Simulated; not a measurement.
Minus the highest occupied eigenvalue as an estimate of the ionisation energy, La20+ to La39+. The LB94 potential has the -1/r tail that LDA and GGA lack but no energy functional. All-electron calculation, non-relativistic Kohn-Sham, LB94 model potential, spin-polarised, spherical densities, point nucleus; open shells are filled with parallel spins first (spin-orbit coupling, left out, can overturn this in heavy ions); relativity is left out, which matters for an element this heavy. Program: a radial shooting solver on a logarithmic mesh with Libxc functionals.

| species | configuration | HOMO | -e(HOMO) (eV) | <r> (bohr) | IE, NIST (eV) | kind |
|---|---|---|---|---|---|---|
| La20+ | [Kr] 4d1 | 4d up | 567.17 | 0.653 | 566 | theory |
| La21+ | [Kr] | 4p | 694.56 | 0.637 | 696 | theory |
| La22+ | [Ar] 3d10 4s2 4p5 | 4p down | 730.43 | 0.630 | 731 | theory |
| La23+ | [Ar] 3d10 4s2 4p4 | 4p down | 766.87 | 0.623 | 770 | theory |
| La24+ | [Ar] 3d10 4s2 4p3 | 4p up | 807.07 | 0.620 | 806 | theory |
| La25+ | [Ar] 3d10 4s2 4p2 | 4p up | 844.40 | 0.613 | 865 | theory |
| La26+ | [Ar] 3d10 4s2 4p1 | 4p up | 882.25 | 0.607 | 906 | theory |
| La27+ | [Ar] 3d10 4s2 | 4s | 974.20 | 0.598 | 995 | theory |
| La28+ | [Ar] 3d10 4s1 | 4s up | 1014.2 | 0.593 | 1039.1 | semi-emp. |
| La29+ | [Ar] 3d10 | 3d | 1797.7 | 0.253 | 1800 | theory |
| La30+ | [Ar] 3d9 | 3d down | 1884.4 | 0.250 | 1884 | theory |
| La31+ | [Ar] 3d8 | 3d down | 1972.4 | 0.247 | 1974 | theory |
| La32+ | [Ar] 3d7 | 3d down | 2061.6 | 0.244 | 2069 | theory |
| La33+ | [Ar] 3d6 | 3d down | 2152.0 | 0.242 | 2162 | theory |
| La34+ | [Ar] 3d5 | 3d up | 2263.3 | 0.239 | 2259 | theory |
| La35+ | [Ar] 3d4 | 3d up | 2357.9 | 0.236 | 2377 | theory |
| La36+ | [Ar] 3d3 | 3d up | 2453.8 | 0.234 | 2473 | theory |
| La37+ | [Ar] 3d2 | 3d up | 2550.9 | 0.231 | 2577 | theory |
| La38+ | [Ar] 3d1 | 3d up | 2649.0 | 0.229 | 2674 | theory |
| La39+ | [Ar] | 3p | 2921.5 | 0.262 | 2950 | theory |

Reference values: NIST Atomic Spectra Database (exp. = measured, semi-emp. = semi-empirical, theory = theoretical value adopted there). Relativity is left out here, which matters for elements this heavy. Open shells are spherical and high-spin; term and fine-structure splittings are not resolved. For the highly charged ions the gap to NIST does not measure LB94 alone. Relativity, which these runs lack, binds the s electron of La28+ more strongly by about 13 eV (Dirac minus Schroedinger energy of a one-electron ion with the same level; inner penetration adds to it), while NIST minus -e(HOMO) is 24.934 eV. Steps in the NIST column where removal passes from j = l + 1/2 to j = l - 1/2 have no counterpart in these runs.

Run times: 20 timed runs behind this needed 0.07 to 0.11 s of wall time each (median 0.08 s), on one thread (processor not recorded).
